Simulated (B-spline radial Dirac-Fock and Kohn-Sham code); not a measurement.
# Cf 5p1/2: cross section and angular parameters

System: the free californium atom, [Rn] 5f10 7s2; threshold 341.0 eV (tabulated edge). The computed values come from an atomic code on a B-spline grid: Dirac-Hartree-Slater photoionisation with a Latter tail; cross sections with all multipoles, angular parameters from the dipole term and its interference with E2.

For linearly polarised light dσ/dΩ = σ/(4π) [1 + β P₂(cos θ) + (δ + γ cos²θ) sin θ cos φ], with θ from the polarisation vector and φ the angle between the beam and the projection of the electron momentum on the plane normal to the polarisation.

```
hν (eV)  σ (kb)      β      γ       δ
    400    73.6  1.232  0.670  -0.038
    443    53.4  0.761  0.525  -0.012
    819    16.0  0.180  0.182   0.068
   1000    13.2  0.527  0.447   0.044
   1130    11.8  0.736  0.583   0.029
   1720    7.82  1.268  0.740  -0.007
   1770    7.59  1.294  0.734  -0.008
   1860    7.21  1.336  0.720  -0.010
   2110    6.32  1.430  0.668  -0.013
 5414.7    1.80  1.713  0.059  -0.016
   7330       ?      ?      ?       ?
 8047.8   0.937  1.713  0.023  -0.014
   8640   0.828  1.708  0.043  -0.014
  11800   0.467  1.678  0.227  -0.011
  12800   0.400  1.668  0.301  -0.010
  13000   0.388  1.666  0.316  -0.010
```

Problem. Give the values at 7330 eV.

Solution. σ = 1.10 kb, β = 1.716, γ = 0.010, δ = -0.015.
